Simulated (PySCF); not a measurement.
Constitutional and geometric isomers with formula C2H2N2. Gas-phase values, no solvent. Strings in code marks are SMILES.

These are B3LYP-D3(BJ)/def2-TZVP (PySCF) values and carry that method's errors. All candidates: neutral, multiplicity 1. B3LYP has the VWN-RPA correlation part, as in Gaussian. Excitations are Tamm–Dancoff values on a coarser integration grid. The basis has no diffuse functions, so Rydberg states are missing or too high.

```json
{
  "S1 excitation (TDA)": "4.12 eV",
  "T1 excitation (TDA)": "3.58 eV",
  "HOMO–LUMO gap": "5.56 eV"
}
```

**Question.** Name which member has these values.
(A) `C=NC#N`
(B) `N=C=C=N`
(C) `[H]/N=c1\cn1`

**Answer.** A, `C=NC#N`. The others give `[H]/N=c1\cn1`: 3.80 eV, 3.22 eV, 5.20 eV; `N=C=C=N`: 1.74 eV, 1.14 eV, 3.20 eV
